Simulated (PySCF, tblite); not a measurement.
Compound: 3-chloropyridine, C₅H₄ClN.
Bonds: Cl1–C2, C2–C3 (aromatic), C3–C4 (aromatic), C4–C5 (aromatic), C5–N6 (aromatic), N6–C7 (aromatic), C2–C7 (aromatic). Hydrogens: H8 on C3; H9 on C4; H10 on C5; H11 on C7.

Structure optimised with GFN2-xTB, isolated species.

List the bond lengths and angles at this level.

```csv
bond,length (Å)
Cl1–C2,1.726
C2–C3,1.388
C3–C4,1.385
C4–C5,1.387
C5–N6,1.322
N6–C7,1.318
C2–C7,1.390
C3–H8,1.079
C4–H9,1.079
C5–H10,1.081
C7–H11,1.081
```

A selection of angles:
```csv
angle,degrees
Cl1–C2–C3,120.4
Cl1–C2–C7,120.5
C3–C2–C7,119.1
C2–C3–C4,118.1
C2–C3–H8,120.5
C4–C3–H8,121.4
C3–C4–C5,118.5
C3–C4–H9,120.7
C5–C4–H9,120.8
C4–C5–N6,123.2
C4–C5–H10,121.3
N6–C5–H10,115.5
C5–N6–C7,118.8
N6–C7–H11,116.4
C2–C7–N6,122.4
C2–C7–H11,121.2
```

The 6-membered ring C2–C3–C4–C5–N6–C7 has internal angles of 118.1° to 123.2° (sum 720°, against 720° for a flat polygon); it is planar, 0.00 Å rms from its mean plane, widest ring torsion 0°. The 7 heavy atoms lie in one plane (0.000 Å rms).

Point group: Cs (tolerance 0.08 Å). Its GFN2-xTB frequencies are all real (lowest 171 cm⁻¹).

All values are computed, not measured.

One of the runs behind this, the PBE0/pcSseg-1 NMR shielding run (11 atoms in its input), took 13 s (wall time) on one thread (processor not recorded).
